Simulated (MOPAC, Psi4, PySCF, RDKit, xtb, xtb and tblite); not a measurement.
Two geometries of SMILES c1c(CCCC)scc1 (C₈H₁₂S), relaxed at GFN2-xTB with one dihedral held; other torsions can differ between them too.

Structure A

```
21

C     -2.8951     0.9690     0.0055
C     -1.5799     0.3279     0.4331
C     -1.1992    -0.8683    -0.4548
C      0.1469    -0.6710    -1.1652
C      0.1230     0.5122    -2.0696
C      0.8122     1.6786    -1.9620
C      0.5163     2.6027    -2.9918
C     -0.3993     2.1262    -3.8689
S     -0.9181     0.5377    -3.4587
H     -3.7092     0.2497     0.0648
H     -3.1357     1.8127     0.6488
H     -2.8267     1.3283    -1.0190
H     -0.7919     1.0819     0.3862
H     -1.6625     0.0082     1.4736
H     -1.9687    -1.0198    -1.2142
H     -1.1431    -1.7803     0.1418
H      0.9384    -0.5327    -0.4252
H      0.3748    -1.5709    -1.7436
H      1.5180     1.8764    -1.1741
H      0.9675     3.5759    -3.0683
H     -0.8095     2.6030    -4.7367
```

Structure B

```
21

C     -2.9083     0.9458     0.0144
C     -1.5941     0.3065     0.4450
C     -1.1980    -0.8500    -0.4728
C      0.2970    -1.1799    -0.3799
C      1.1481    -0.0525    -0.8523
C      2.0525     0.6815    -0.1518
C      2.6727     1.6926    -0.9230
C      2.2280     1.7155    -2.2023
S      1.0441     0.5018    -2.4944
H     -3.7108     0.2107     0.0144
H     -3.1817     1.7519     0.6913
H     -2.8187     1.3554    -0.9892
H     -0.8091     1.0663     0.4177
H     -1.6727    -0.0499     1.4740
H     -1.4242    -0.5795    -1.5073
H     -1.7819    -1.7383    -0.2256
H      0.5616    -1.4078     0.6554
H      0.4993    -2.0680    -0.9856
H      2.2742     0.5076     0.8866
H      3.4135     2.3691    -0.5354
H      2.5159     2.3689    -3.0016
```

**Question.** Which is lower in energy at the level Psi4 1.11 with B3LYP-D3(BJ)/def2-SVP // GFN2-xTB, and by how much?

**Answer.** B is lower, by 7.95 kJ/mol (dihedral C1–C2–C3–C4: 120° in A, 160° in B).

E(B) − E(A) in kJ/mol at the other levels, on the same two geometries: GFN2-xTB (xtb and tblite) -6.42; MMFF94 // GFN2-xTB (RDKit) -11.18; B3LYP/def2-SVP // GFN2-xTB (Psi4) -10.74; PBE/def2-SVP // GFN2-xTB (Psi4) -10.25; PBE-D3(BJ)/def2-SVP // GFN2-xTB (Psi4) -8.50; UFF // GFN2-xTB (RDKit) -9.81; PM7, restricted, heats of formation // GFN2-xTB (MOPAC) -4.09; AM1, restricted, heats of formation // GFN2-xTB (MOPAC) -6.86; GFN1-xTB // GFN2-xTB (xtb) -4.53; restricted B3LYP/6-31G*, spherical d, density fitting // GFN2-xTB (PySCF) -10.80; restricted MP2 (frozen core)/3-21G // GFN2-xTB (PySCF) -9.21; restricted MP2 (frozen core)/6-31G*, spherical d // GFN2-xTB (PySCF) -9.07.
